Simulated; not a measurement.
`CC([SiH3])BF` + `CC(=O)O` → `CC(=O)OBF` + `CC[SiH3]` at 600 K and 1 bar (ligand exchange at a B–C bond).

Calculated with an electronic-structure code (gas phase, PBE0-D4/def2-TZVP geometries, no zero-point term in ΔE). CCSD(T)/CBS is the MP2 limit (def2-TZVPP, def2-QZVPP) plus CCSD(T) − MP2 in def2-TZVPP, frozen cores. Each species was taken in one conformer, which may not be the lowest.

```json
{"species": "`CC([SiH3])BF`", "CCSD(T)/CBS energy (Eh)": "-494.64125", "H − E (kJ/mol)": "320.1", "S (J/(mol·K))": "460.4"}
{"species": "`CC(=O)O`", "CCSD(T)/CBS energy (Eh)": "-228.87529", "H − E (kJ/mol)": "204.1", "S (J/(mol·K))": "348.2"}
{"species": "`CC(=O)OBF`", "CCSD(T)/CBS energy (Eh)": "-353.55713", "H − E (kJ/mol)": "235.3", "S (J/(mol·K))": "426.1"}
{"species": "`CC[SiH3]`", "CCSD(T)/CBS energy (Eh)": "-369.99568", "H − E (kJ/mol)": "287.7", "S (J/(mol·K))": "377.1"}
```

H − E and S are ideal-gas, rigid-rotor, harmonic terms from PBE0-D4/def2-TZVP, for one conformer and one mirror image of each species. 1 Eh = 2625.50 kJ/mol, R = 8.31446 J/(mol·K).

Problem. By hand: ΔE, ΔH, ΔS and ΔG.

Solution. ΔE = (-353.55713) + (-369.99568) − (-494.64125) − (-228.87529) = -0.03627 Eh = -95.2 kJ/mol. Δ(H − E) = 235.3 + 287.7 − 320.1 − 204.1 = -1.2, so ΔH = -96.4 kJ/mol. ΔS = 426.1 + 377.1 − 460.4 − 348.2 = -5.4 J/(mol·K). ΔG = -96.4 − 600 × (-5.4)/1000 = -93.2 kJ/mol.

Problem. By hand: the equilibrium constant, and the temperature at which ΔG would vanish if ΔH and ΔS stayed fixed.

Solution. log₁₀ K = −ΔG/(RT ln 10) = 8.1. ΔG = 0 at ΔH/ΔS = 17852 K, far beyond where these terms or the molecules hold.

The number of gas molecules stays the same, so ΔS is small and ΔH decides. A doubt of 5 kJ/mol in ΔE shifts log₁₀ K by 0.4 here. Other conformers and mirror images would add mixing entropy, several J/(mol·K) or more a flexible species. These are equilibria of isolated gas molecules and say nothing of rates. Largest T1 diagnostic: 0.015 (customary marks: 0.02 for closed shells, 0.045 for open ones).

Wall-clock times of runs on species here (8 to 13 atoms): PBE0-D4/def2-TZVPP single point (4 runs), 1.1 to 3.2 s each; MP2/def2-QZVPP single point (4 runs), 8.5 to 27 s each; PBE0-D4/def2-TZVP relaxation (4 runs), 15 to 30 s each; CCSD(T)/def2-TZVPP single point (4 runs), 15 s to 2.4 min each; PBE0-D4/def2-TZVP vibrational analysis (4 runs), 43 s to 2.5 min each. They ran on 2 to 4 threads of Arm Neoverse V2 or Intel Xeon 6975P-C (where recorded). Some hosts were shared, so the times are rough. The program was a development build.
